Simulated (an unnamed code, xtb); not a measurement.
C3H6FI: which of two conformers lies lower

Structure a is `C[C@H](F)CI`, a singlet and structure b is `C[C@H](F)CI`, a singlet. Both are isolated molecules in the gas phase, relaxed with PBE0-D3(BJ)/def2-SVP.

a (Å):

```csv
atom,x (Å),y (Å),z (Å)
C,-0.5808,-0.5890,0.9290
C,-0.6453,0.0887,-0.4236
C,-0.0499,-0.7787,-1.5082
F,-1.9627,0.3493,-0.7231
I,-0.0521,0.1687,-3.4407
H,0.4607,-0.7566,1.2393
H,-1.1025,-1.5576,0.9024
H,-1.0696,0.0456,1.6819
H,-0.1154,1.0573,-0.3892
H,0.9977,-1.0211,-1.2910
H,-0.6264,-1.7059,-1.6262
```

b (Å):

```xyz
11

C    -0.2129   -0.6095    0.4966
C    -1.4120   -0.3348   -0.3764
C    -1.1943    0.7073   -1.4576
F    -1.7495   -1.4993   -1.0463
I    -0.9688    2.6944   -0.6693
H     0.6466   -0.9110   -0.1213
H    -0.4410   -1.4249    1.1971
H     0.0645    0.2824    1.0755
H    -2.2824   -0.0466    0.2392
H    -2.0624    0.7445   -2.1268
H    -0.2893    0.4958   -2.0424
```

Energies in hartree; the thermal terms are from PBE0-D3(BJ)/def2-SVP harmonic frequencies (ideal gas, rigid rotor, one conformer each, 200 K, 1 atm) and include the zero-point energy:

|  | a | b |
| --- | --- | --- |
| E, CCSD(T)/def2-SVP | −513.817580 | −513.818183 |
| E, MP2/def2-SVP | −513.749577 | −513.750240 |
| E, MP2/def2-TZVPP | −514.553167 | −514.554521 |
| zero-point energy | 0.086576 | 0.086675 |
| H(200 K) − E | 0.090567 | 0.090635 |
| G(200 K) − E | 0.066963 | 0.067084 |

Task: Correct the CCSD(T) difference for the basis set by the MP2 change, then work out ΔE, ΔE₀, ΔH and ΔG for a → b in kJ/mol (1 Eh = 2625.50 kJ/mol) and the equilibrium ratio [b]/[a].

Result: 1. Differences b − a: CCSD(T) −0.000603, MP2 in the small set −0.000663, MP2 in the large set −0.001354 Eh.
2. ΔE = −0.000603 + (−0.001354 − (−0.000663)) = −0.001294 Eh = −3.40 kJ/mol.
3. ΔE₀ = ΔE + ΔZPE = −0.001294 + (+0.000099) Eh = −3.14 kJ/mol.
4. ΔH = ΔE + (+0.000068) Eh = −3.22 kJ/mol.
5. ΔG = ΔE + (+0.000121) Eh = −3.08 kJ/mol, so ΔS = (ΔH − ΔG)/T = −0.7 J/(mol K).
6. kT = 0.6334 mEh, so K = [b]/[a] = exp(−ΔG/kT) = exp(+1.85) ≈ 6.4.

The two are too close for this level to say which is favoured. An error of 4 kJ/mol in ΔG would change K by a factor of 11. Mirror images and further conformers aren't counted.

Other levels gave ΔE = −2.2 (PBE0-D3(BJ)/def2-SVP); 0.0 (HF/def2-SVP); −1.7 (MP2/def2-SVP); −1.6 (CCSD(T)/def2-SVP) kJ/mol. The correlated steps freeze 8 core orbitals; the filled d shell of I is correlated, in a basis made for valence electrons. Atoms past krypton carry core potentials in the def2 sets, without spin–orbit terms. Programs: unnamed code.

Hardware: 14 runs behind this (inputs of 11 atoms), on 2 threads of Arm Neoverse V1. The unnamed code was a development build.
